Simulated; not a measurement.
Reaction (formal exchange of groups at the Si–B bond): `B[Si](B)(C)[SiH3]` + `C=C(C)F` → `B[SiH](C)[SiH3]` + `B/C=C(/C)F`

Calculated with an electronic-structure code (gas phase, PBE0-D4/def2-TZVP geometries, no zero-point term in ΔE). CCSD(T)/CBS is the MP2 limit (def2-TZVPP, def2-QZVPP) plus CCSD(T) − MP2 in def2-TZVPP, frozen cores. Functionals use def2-TZVPP. B3LYP here is the variant with VWN-RPA as its local correlation; programs differ in this. HSE06 is defined as in plane-wave codes. Close contacts that the SMILES don't draw, and that count in the energies: H···B 1.31 Å in `B[Si](B)(C)[SiH3]`.

```tsv
level	ΔE (kcal/mol)	difference from CCSD(T)/CBS
revPBE-D4	5.3	8.9
B3LYP-D4	-7.7	-4.1
ωB97X-V	-6.8	-3.2
BLYP	-7.9	-4.3
r2SCANh	0.7	4.3
r2SCAN0	-0.8	2.8
HSE06	1.8	5.4
MP2/def2-SVP	-5.9	-2.3
HF/CBS(def2)	-37.3	-33.7
CCSD/CBS(def2)	-8.5	-4.9
CCSD(T)/CBS	-3.6	0
```

Largest T1 diagnostic among the species: 0.013.

At CCSD(T), def2-SVP lies −4.9 kcal/mol from the extrapolated value and def2-TZVPP −1.1 kcal/mol. From PBE to PBE0 (25 % exact exchange), in def2-TZVPP and without D4, ΔE moves by −4.5 kcal/mol. The D4 term adds +2.1 kcal/mol with B3LYP and +1.0 kcal/mol with PBE0; it sums over pairs of atoms, weighted by their polarisabilities, and B3LYP, whose exchange is more repulsive, gets the larger term.

CCSD(T)/CBS has its own doubt, a few kJ/mol and more with outer-core shells, so smaller differences from it don't rank the levels.

Wall times of runs on species here (9 to 15 atoms): revPBE-D4/def2-TZVPP single point (4 runs), 1.1 to 2.7 s each; CCSD(T)/def2-SVP single point (4 runs), 1.6 to 7 s each; PBE0-D4/def2-TZVP relaxation (4 runs), 11 to 53 s each; PBE0-D4/def2-TZVP vibrational analysis (4 runs), 53 s to 3.2 min each. They ran on 4 threads of Arm Neoverse N1 or Arm Neoverse V1 (where recorded). Some hosts were shared, and the program was a development build.
